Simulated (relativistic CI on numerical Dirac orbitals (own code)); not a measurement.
## Radial parameters of Pa XXVI

Method of calculation: Dirac-Coulomb-Breit CI, orbitals from a KLI potential per configuration, model QED, unscaled Slater integrals (own radial code, finite nucleus).

Slater integrals F^k, G^k are unscaled and averaged over j, outside the closed core [Kr] 4d10; ζ comes from projecting the Hamiltonian with its Breit term on Σ l·s of the shell.

- 4f14 5s2 5p4: F^2(5p,5p) = 151740, ζ(5p) = 333900 cm⁻¹; <r>(5p) = 0.6952, <r^2>(5p) = 0.5403 (bohr units).
- 4f14 5s 5p5: G^1(5s,5p) = 195040, ζ(5p) = 332800 cm⁻¹; <r>(5s) = 0.6415, <r^2>(5s) = 0.4584, <r>(5p) = 0.6951, <r^2>(5p) = 0.5401 (bohr units).
- 4f14 5s2 5p3 5d: F^2(5p,5p) = 151800, ζ(5p) = 334780, F^2(5p,5d) = 142280, G^1(5p,5d) = 176940, G^3(5p,5d) = 113160, ζ(5d) = 35575 cm⁻¹; <r>(5p) = 0.6949, <r^2>(5p) = 0.5397, <r>(5d) = 0.7607, <r^2>(5d) = 0.6494 (bohr units).

Averages of the first 10 configurations, taken without configuration mixing, which lowers the lowest level and can move excited configurations by several eV; other configurations of the list can lie among them:

```json
{"Configuration": "4f14 5s2 5p4", "Parity": "even", "States": "15", "Average energy above the lowest level (eV)": "43.4"}
{"Configuration": "4f14 5s 5p5", "Parity": "odd", "States": "12", "Average energy above the lowest level (eV)": "154.9"}
{"Configuration": "4f14 5s2 5p3 5d", "Parity": "odd", "States": "200", "Average energy above the lowest level (eV)": "172.4"}
{"Configuration": "4f14 5p6", "Parity": "even", "States": "1", "Average energy above the lowest level (eV)": "273.2"}
{"Configuration": "4f14 5s 5p4 5d", "Parity": "even", "States": "300", "Average energy above the lowest level (eV)": "281.2"}
{"Configuration": "4f14 5s2 5p3 5f", "Parity": "even", "States": "280", "Average energy above the lowest level (eV)": "302.1"}
{"Configuration": "4f13 5s2 5p5", "Parity": "even", "States": "84", "Average energy above the lowest level (eV)": "256.3"}
{"Configuration": "4f14 5s 5p4 5f", "Parity": "odd", "States": "420", "Average energy above the lowest level (eV)": "411.2"}
{"Configuration": "4f14 5s2 5p3 5g", "Parity": "odd", "States": "360", "Average energy above the lowest level (eV)": "411.1"}
{"Configuration": "4f14 5p5 5d", "Parity": "odd", "States": "60", "Average energy above the lowest level (eV)": "396.7"}
```

Time and hardware: the calculation behind this took 0.9 s of wall time on one thread of Arm Neoverse V2. The host was shared, so the time is rough.
